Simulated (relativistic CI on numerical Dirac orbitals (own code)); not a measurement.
## Lr: what numerical and physical settings do to a radial Dirac CI calculation

Reference input:

```
atom Lr  Z=103  charge=0  electrons=103
nucleus A=266  rms_radius_fm=5.9465
hamiltonian dirac-coulomb  breit=on  qed=on  c_scale=1
orbitals kli  potential=per-configuration
slater_scale 1
correlation none
mixing on
grid step=0.0125 r_max=393.8
scf mixing=0.4 start=green max_iterations=150 tolerance=2e-08 node_fill=0.05
configurations
  [Rn] 5f14 7s2 7p
  [Rn] 5f14 7s2 7d
  [Rn] 5f14 7s2 8s
  [Rn] 5f14 6d2 7s
  [Rn] 5f14 7s 7p2
end
```

Computed lowest total energy -37608.33398 Ha, first excitation 7677.0 cm⁻¹, 64 SCF steps. Runs with settings changed; * marks those that are bad on purpose:

```
                                       Changed    Outcome  Lowest level    ΔE (Ha)  First excitation (cm⁻¹)  SCF steps                          Message
                           SCF tolerance 1e-05  converged  7s²7p ²P°1/2  -7.23e-07                   7677.0         52                                 
Slater scale 0.5, start potential thomas-fermi  converged  7s²7p ²P°1/2   3.14e-08                   7677.0         63                                 
           Breit term off, SCF tolerance 1e-06  converged  7s²7p ²P°1/2      -57.3                   7796.1         59                                 
                end of the grid at 275.66 bohr  converged  7s²7p ²P°1/2  -2.18e-11                   7677.0         64                                 
                          SCF tolerance 0.01 *  converged  7s²7p ²P°1/2    0.00114                   7690.3         32                                 
                  configuration list: repeat *    refused                                                            0  a configuration is listed twice
```

With so few configurations and no correlation, terms lie too far apart (by 10 to 50 % near neutrality), their order can be wrong, and levels of other configurations are missing.
